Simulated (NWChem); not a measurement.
Molecule: Al2H2O2Cl4; SMILES of its parts [OH][Al]([Cl])[Cl].[OH][Al]([Cl])[Cl]

```xyz
10

Al     0.0000     1.4142     0.0000
Al     0.0000    -1.4142     0.0000
O      0.0062     0.0000     1.2029
H      0.4729     0.0000     2.0514
Cl     1.8089     2.4883     0.1163
Cl    -1.8089     2.4883    -0.1163
O     -0.0063     0.0000    -1.2029
H     -0.4728     0.0000    -2.0515
Cl     1.8089    -2.4883     0.1163
Cl    -1.8089    -2.4883    -0.1163
```
Atoms are numbered in this order, from 1.

Program: NWChem. Pople sets run with spherical d functions. Structure relaxed at the B3LYP/6-31G* (spherical d) level. Atomic charges in e: unrestrained fits to the electrostatic potential beside Mulliken populations; buried atoms are poorly determined by the fit.

For level B3LYP/def2-SVP:

| Item | Result |
|---|---|
| ESP Al1 | 0.63 |
| Mulliken Al1 | 0.80 |
| ESP Al2 | 0.63 |
| Mulliken Al2 | 0.80 |
| ESP O3 | -0.51 |
| Mulliken O3 | -0.50 |

What are these values for level Hartree-Fock/6-31G*?

The ESP Al1 comes out as 0.95 and the Mulliken Al1 comes out as 1.17. The ESP Al2 is 0.95. The Mulliken Al2 is 1.17 and the ESP O3 comes out as -0.69. The Mulliken O3 comes out as -1.00.
